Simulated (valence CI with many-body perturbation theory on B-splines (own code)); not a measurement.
Hs²⁺: E2, M1 decay

Method: valence CI with perturbative core correlation (CI+MBPT): six valence electrons over a frozen Dirac-Fock core [Rn] 5f14, radial functions for each j: 7 s, 7 p, 8 d, 6 f, 4 g, 1 h, with the one-electron correlation potential Σ1, the two-electron term Σ2, the three-electron term Σ3, Breit, model QED; selected CI, second order for the rest, scaled by the run's own slope (own B-spline code, finite nucleus).

No measured levels were compared; by estimate terms of the open shell hold to 2 to 4 % of their energy, and close levels can change places; different configurations can be misplaced against each other by 1,000 to 8,000 cm⁻¹. Among the levels kept, up to 2200 cm⁻¹ of a level comes from second order outside the variational space, and about a tenth of that is noise between levels of different J, which matters for small intervals. The lowest computed level is not the ground level that NIST lists (3, for many ions itself from theory). Only levels of the ground parity were solved; by the run's estimate the other parity begins above the list, which can be wrong where configurations are misplaced.

Lines 51 to 100 of 116 in falling wavelength, among levels below 35262 cm⁻¹, chosen from the decays that carry over 1 % of a level's rate. Wavelengths and rates use the calculated energies, so an error of 2000 cm⁻¹ moves a line at 777.9 nm by 16 % and its rate by three times that or more. Electric multipoles are in the length gauge, E1 and E2 with the static RPA response of the core. Weak lines are less certain than strong ones. Lines between different terms over intervals too small for the method are left out, as are lines whose strength nearly cancels. Where a level lies close to another of its J and parity, the split of strength between their lines is uncertain. The highest levels of a list are the least certain. Branching is blank where the lifetime is uncertain.

Levels are named by their leading jj configuration (3d3/2^4 stands for four electrons in 3d with j = 3/2), which in mixed levels can hold well under half, so a name can repeat and another be missing. Letters in brackets count levels of one name in rising energy.

```tsv
λ vac (nm)	Upper	Lower	Type	A (s⁻¹)	Branch %
777.9	(6d3/2^2 6d5/2^3 7s) J=4	(6d3/2^3 6d5/2 7s^2) J=4 [a]	M1	1.35e+01	63.9
760.4	(6d3/2^2 6d5/2^2 7s^2) J=0	(6d3/2^3 6d5/2 7s^2) J=1	M1	9.43e+01	100.0
758.7	(6d3/2^3 6d5/2^2 7s) J=1 [a]	(6d3/2^4 6d5/2 7s) J=2	M1	3.44e+01	66.3
749.3	(6d3/2^2 6d5/2^3 7s) J=4	(6d3/2^3 6d5/2 7s^2) J=3	M1	4.02e+00	19.0
733.8	(6d3/2^3 6d5/2^2 7s) J=2 [b]	(6d3/2^4 6d5/2 7s) J=3	M1	9.22e+00	
722.4	(6d3/2^4 6d5/2^2) J=2	(6d3/2^3 6d5/2 7s^2) J=2	M1	1.16e+01	
707.8	(6d3/2^2 6d5/2^2 7s^2) J=3	(6d3/2^3 6d5/2 7s^2) J=2	M1	2.57e+00	4.1
706.1	(6d3/2^3 6d5/2^3) J=3	(6d3/2^3 6d5/2 7s^2) J=4 [a]	M1	3.92e-01	1.1
696.3	(6d3/2^4 6d5/2 7s) J=3	(6d3/2^3 6d5/2^2 7s) J=3 [a]	M1	3.74e+01	98.4
694.7	(6d3/2^3 6d5/2^2 7s) J=5 [b]	(6d3/2^3 6d5/2 7s^2) J=4 [a]	M1	1.73e+00	42.9
694.7	(6d3/2^3 6d5/2^2 7s) J=5 [b]	(6d3/2^3 6d5/2 7s^2) J=4 [a]	E2	1.72e-01	4.3
693.4	(6d3/2^3 6d5/2^2 7s) J=0	(6d3/2^3 6d5/2 7s^2) J=2	E2	5.66e-01	1.9
693.0	(6d3/2^4 6d5/2^2) J=2	(6d3/2^4 6d5/2 7s) J=3	M1	4.19e+00	
682.5	(6d3/2^3 6d5/2^3) J=3	(6d3/2^3 6d5/2 7s^2) J=3	M1	8.97e+00	24.7
679.6	(6d3/2^2 6d5/2^2 7s^2) J=3	(6d3/2^4 6d5/2 7s) J=3	M1	2.46e+01	39.0
669.0	(6d3/2^3 6d5/2 7s^2) J=2	(6d3/2^3 6d5/2^2 7s) J=3 [a]	M1	5.39e-02	1.5
667.5	(6d3/2^3 6d5/2^2 7s) J=3 [b]	(6d3/2^4 6d5/2 7s) J=2	M1	3.94e+00	11.6
645.5	(6d3/2^3 6d5/2 7s^2) J=2	(6d3/2^4 7s^2) J=0	E2	1.38e-01	3.9
645.0	(6d3/2^2 6d5/2^3 7s) J=4	(6d3/2^4 6d5/2 7s) J=3	M1	4.08e-01	1.9
616.3	(6d3/2^3 6d5/2^3) J=3	(6d3/2^3 6d5/2 7s^2) J=2	M1	6.41e-01	1.8
614.4	(6d3/2^3 6d5/2^2 7s) J=2 [c]	(6d3/2^3 6d5/2 7s^2) J=2	M1	5.77e+00	20.8
614.4	(6d3/2^3 6d5/2^2 7s) J=2 [c]	(6d3/2^3 6d5/2 7s^2) J=2	E2	3.32e-01	1.2
613.8	(6d3/2^3 6d5/2^2 7s) J=1 [b]	(6d3/2^4 6d5/2 7s) J=2	M1	1.05e+01	29.7
605.3	(6d3/2^3 6d5/2 7s^2) J=3	(6d3/2^3 6d5/2^2 7s) J=3 [a]	M1	2.46e+00	86.4
605.3	(6d3/2^3 6d5/2 7s^2) J=3	(6d3/2^3 6d5/2^2 7s) J=3 [a]	E2	6.64e-02	2.3
604.5	(6d3/2^3 6d5/2^2 7s) J=2 [b]	(6d3/2^4 6d5/2 7s) J=2	M1	1.61e+00	
602.6	(6d3/2^2 6d5/2^2 7s^2) J=4	(6d3/2^3 6d5/2 7s^2) J=4 [a]	M1	9.95e+00	29.5
594.9	(6d3/2^3 6d5/2^3) J=3	(6d3/2^4 6d5/2 7s) J=3	M1	1.84e+00	5.1
593.1	(6d3/2^3 6d5/2^2 7s) J=2 [c]	(6d3/2^4 6d5/2 7s) J=3	M1	1.75e+00	6.3
587.9	(6d3/2^3 6d5/2 7s^2) J=4 [a]	(6d3/2^3 6d5/2^2 7s) J=3 [a]	M1	3.42e+00	90.5
587.9	(6d3/2^3 6d5/2 7s^2) J=4 [a]	(6d3/2^3 6d5/2^2 7s) J=3 [a]	E2	1.78e-01	4.7
585.3	(6d3/2^2 6d5/2^2 7s^2) J=4	(6d3/2^3 6d5/2 7s^2) J=3	M1	1.33e+01	39.5
576.6	(6d3/2^4 6d5/2^2) J=2	(6d3/2^4 6d5/2 7s) J=2	M1	4.10e+00	
576.6	(6d3/2^4 6d5/2^2) J=2	(6d3/2^4 6d5/2 7s) J=2	E2	3.86e-01	
575.6	(6d3/2^2 6d5/2^2 7s^2) J=2	(6d3/2^3 6d5/2 7s^2) J=3	M1	2.23e+00	2.3
572.7	(6d3/2^3 6d5/2^2 7s) J=3 [c]	(6d3/2^3 6d5/2 7s^2) J=3	M1	4.78e+00	13.7
558.0	(6d3/2^3 6d5/2^2 7s) J=0	(6d3/2^4 6d5/2 7s) J=2	E2	7.16e-01	2.4
551.5	(6d3/2^3 6d5/2^2 7s) J=1 [b]	(6d3/2^3 6d5/2 7s^2) J=1	M1	1.14e+00	3.2
543.9	(6d3/2^3 6d5/2^2 7s) J=2 [b]	(6d3/2^3 6d5/2 7s^2) J=1	M1	6.65e+00	
527.8	(6d3/2^2 6d5/2^2 7s^2) J=2	(6d3/2^3 6d5/2 7s^2) J=2	M1	6.84e+00	7.1
525.4	(6d3/2^3 6d5/2^2 7s) J=3 [c]	(6d3/2^3 6d5/2 7s^2) J=2	M1	1.03e+01	29.3
521.2	(6d3/2^4 6d5/2^2) J=2	(6d3/2^3 6d5/2 7s^2) J=1	M1	6.51e+00	
519.7	(6d3/2^2 6d5/2^2 7s^2) J=4	(6d3/2^4 6d5/2 7s) J=3	M1	1.13e+00	3.4
512.0	(6d3/2^2 6d5/2^2 7s^2) J=2	(6d3/2^4 6d5/2 7s) J=3	M1	1.81e+00	1.9
509.7	(6d3/2^3 6d5/2^2 7s) J=3 [c]	(6d3/2^4 6d5/2 7s) J=3	M1	8.23e+00	23.5
507.0	(6d3/2^3 6d5/2^3) J=3	(6d3/2^4 6d5/2 7s) J=2	M1	4.72e+00	13.0
506.0	(6d3/2^3 6d5/2^2 7s) J=0	(6d3/2^3 6d5/2 7s^2) J=1	M1	2.70e+01	89.3
505.7	(6d3/2^3 6d5/2^2 7s) J=2 [c]	(6d3/2^4 6d5/2 7s) J=2	M1	6.83e+00	24.6
467.8	(6d3/2^3 6d5/2 7s^2) J=4 [b]	(6d3/2^3 6d5/2^2 7s) J=3 [a]	M1	3.52e+00	55.0
467.8	(6d3/2^3 6d5/2 7s^2) J=4 [b]	(6d3/2^3 6d5/2^2 7s) J=3 [a]	E2	9.59e-02	1.5
```

Cost: the run behind this needed 35 min of wall time on one thread of Intel Xeon at 2.3 GHz. The host was shared with other jobs.
